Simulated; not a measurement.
Results of a calculation; reference values are marked as such.
Effect of the nuclear size on neutral berkelium, [Rn] 5f9 7s2. Level of theory: Dirac Kohn-Sham, exchange-only LDA, spin-unpolarised, spherical densities, finite nucleus; open shells fill j = l - 1/2 first; Fermi nuclear charge, rms radius 5.82 fm (a radial shooting solver on a logarithmic mesh with Libxc functionals). The rms radius is varied about that value; shifts are against it.

rms radius (fm) = 4.8732: total energy shift (eV) -178; density at nucleus (e/bohr^3) 1.054e+07; 1s1/2 shift (meV) -67600; 2s1/2 shift (meV) -12000; 6s1/2 shift (meV) -39.0; 6p1/2 shift (meV) 0.296; 7s1/2 shift (meV) -1.71; 5f7/2 shift (meV) 5.41; 7p1/2 (empty) shift (meV) 1.04
rms radius (fm) = 5.4838: total energy shift (eV) -63.8; density at nucleus (e/bohr^3) 9.772e+06; 1s1/2 shift (meV) -24300; 2s1/2 shift (meV) -4320; 6s1/2 shift (meV) -14.0; 6p1/2 shift (meV) 0.103; 7s1/2 shift (meV) -0.612; 5f7/2 shift (meV) 1.94; 7p1/2 (empty) shift (meV) 0.373
rms radius (fm) = 5.8153: total energy shift (eV) 0; density at nucleus (e/bohr^3) 9.411e+06; 1s1/2 shift (meV) 0.000; 2s1/2 shift (meV) 0.000; 6s1/2 shift (meV) 0.000; 6p1/2 shift (meV) 0.000; 7s1/2 shift (meV) 0.000; 5f7/2 shift (meV) 0.000; 7p1/2 (empty) shift (meV) 0.000
rms radius (fm) = 6.2456: total energy shift (eV) 84.8; density at nucleus (e/bohr^3) 8.989e+06; 1s1/2 shift (meV) 32300; 2s1/2 shift (meV) 5750; 6s1/2 shift (meV) 18.6; 6p1/2 shift (meV) -0.132; 7s1/2 shift (meV) 0.813; 5f7/2 shift (meV) -2.58; 7p1/2 (empty) shift (meV) -0.495
rms radius (fm) = 7.0889: total energy shift (eV) 257; density at nucleus (e/bohr^3) 8.284e+06; 1s1/2 shift (meV) 97900; 2s1/2 shift (meV) 17400; 6s1/2 shift (meV) 56.4; 6p1/2 shift (meV) -0.383; 7s1/2 shift (meV) 2.46; 5f7/2 shift (meV) -7.83; 7p1/2 (empty) shift (meV) -1.50

Slopes of the eigenvalues against <r^2> in GHz/fm^2, as finite differences over the two radii next to the reference (eigenvalue slopes, not the field-shift constants of lines): 1s1/2 1530000, 2s1/2 273000, 6s1/2 883, 6p1/2 -6.37, 7s1/2 38.6, 5f7/2 -122, 7p1/2 (empty) -23.5.

Time and hardware: 5 timed runs behind this took 0.29 to 0.3 s of wall time each (median 0.29 s), on one thread (processor not recorded).
